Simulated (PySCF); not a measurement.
All values below come from TPSSh-D3(BJ)/def2-TZVP // BP86-D3(BJ)/def2-SVP run with PySCF 2.14.0. Gas-phase values, no solvent. One relaxed conformer stands for a flexible species; it need not be the lowest. 

Reference species: [Zn(OCH3)(SH)] (neutral, multiplicity 1).

```yaml
coordination_number: 2
mean_distance_from_the_central_atom_to_its_bonded_neighbours: 1.979 Å
charge on the central atom (Mulliken): 0.48 e
```

After one change: the coordination number stays essentially unchanged; the mean distance from the central atom to its bonded neighbours decreases by 0.199 Å; the charge on the central atom (Mulliken) rises by 0.10 e.

Problem. What was changed between the two runs? The new species is one of these.
(A) [Zn(OCH3)(OH)]
(B) [Zn(OCH3)(Cl)]
(C) [Zn(OCH3)(Br)]
(D) [Zn(OCH3)(CH3)]

Solution. A, [Zn(OCH3)(OH)]
